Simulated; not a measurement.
The numbers below are computed, except where a source is named.
Q: Species: the protactinium ion Pa3+. Configuration: [Rn] 5f2. Code: a radial shooting solver on a logarithmic mesh with Libxc functionals. Model: scalar-relativistic Kohn-Sham, PBE, spin-polarised, spherical densities, point nucleus; open shells are filled with parallel spins first (spin-orbit coupling, left out, can overturn this in heavy ions). Some entries of the table are withheld. Estimate them.

orbital,occ.,eigenvalue (eV),<1/r> (bohr^-1),<r> (bohr)
1s down,1,-113077.1,120.7,0.01386
1s up,1,-113077.1,120.7,0.01386
2s up,1,-21071.84,28.41,0.05821
2s down,1,-21071.84,28.41,0.05821
2p up,3,-17563.02,23.82,0.05413
2p down,3,-17563.02,23.82,0.05413
3s up,1,-5316.244,10.48,0.1502
3s down,1,-5316.086,10.48,0.1502
3p up,3,-4339.972,9.181,0.1543
3p down,3,-4339.807,9.181,0.1543
3d up,5,-3481.652,8.530,0.1403
3d down,5,-3481.525,8.530,0.1403
4s up,1,-1361.111,4.565,0.3258
4s down,1,-1361.005,4.565,0.3258
4p up,3,-1042.229,4.023,0.3506
4p down,3,-1042.142,4.022,0.3506
4d up,5,-717.3342,3.633,0.3642
4d down,5,-717.2408,3.633,0.3642
4f up,7,-371.2061,3.287,0.3622
4f down,7,-371.0543,3.287,0.3622
5s up,1,-317.1322,2.045,0.6821
5s down,1,-316.5910,2.047,0.6815
5p up,3,-219.4983,1.764,0.7685
5p down,3,-218.7479,1.767,0.7675
5d up,5,-115.8123,1.455,0.9075
5d down,5,-114.8142,1.459,0.9059
6s up,1,(1),0.8758,1.500
6s down,1,(2),0.8730,1.504
6p up,3,(3),(4),1.819
6p down,3,(5),(6),1.829
5f up,2,-24.7620,0.8925,1.480
5f down,0,-23.6511,0.8866,1.497

A: 
(1) 6s up eigenvalue (eV): -68.4189
(2) 6s down eigenvalue (eV): -67.2416
(3) 6p up eigenvalue (eV): -44.6895
(4) 6p up <1/r> (bohr^-1): 0.7077
(5) 6p down eigenvalue (eV): -43.7258
(6) 6p down <1/r> (bohr^-1): 0.7030

Run time: the calculation behind this took 0.35 s on one thread (processor not recorded).
